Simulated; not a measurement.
Species: ethyl(propyl)silane, C5H14Si, net charge 0, singlet state. 
Geometry from a B3LYP-D3(BJ)/def2-TZVP optimisation:
```
C
H 1 1.0954
H 1 1.0955 2 105.71
C 1 1.5336 2 109.79 3 118.32
H 4 1.0943 1 109.59 2 -179.08
H 4 1.0946 5 105.90 1 118.02
C 4 1.5269 5 109.15 6 117.60
H 7 1.0921 4 111.56 5 -57.60
H 7 1.0926 8 107.89 4 122.05
H 7 1.0927 8 107.88 9 115.92
Si 1 1.8827 2 108.34 3 -116.30
H 11 1.4876 1 109.43 2 -58.80
H 11 1.4877 12 107.98 1 -118.84
C 11 1.8834 12 109.32 13 -118.80
H 14 1.0942 11 108.21 12 59.33
H 14 1.0944 15 105.80 11 116.14
C 14 1.5338 15 110.13 16 118.95
H 17 1.0921 14 111.65 15 -57.05
H 17 1.0921 18 107.36 14 122.42
H 17 1.0924 18 107.51 19 115.17
```

Wanted: vertical triplet-singlet gap (E(triplet) - E(singlet); each state is the SCF solution reached for its spin), in kcal/mol. Cores are frozen in the correlated levels unless marked. Open shells are spin-unrestricted. No spin-orbit coupling. No relativistic terms. 

| level | program | vertical triplet-singlet gap (kcal/mol) |
|---|---|---|
| HF/aug-cc-pV(D+d)Z | unnamed code | 165.3 |
| HF/aug-cc-pV(T+d)Z | unnamed code | 163.9 |
| PBE/def2-TZVPD | unnamed code | 152.4 |
| BHLYP/def2-TZVPD | unnamed code | 175.3 |
| CAM-B3LYP/def2-TZVPD | unnamed code | 172.8 |
| wB97M-V/def2-TZVPD | unnamed code | 176.9 |
| wB97X-V/def2-TZVPD | unnamed code | 179.6 |
| B2PLYP/def2-TZVPD | unnamed code | 170.5 |
| MP2/aug-cc-pV(D+d)Z | unnamed code | 176.2 |
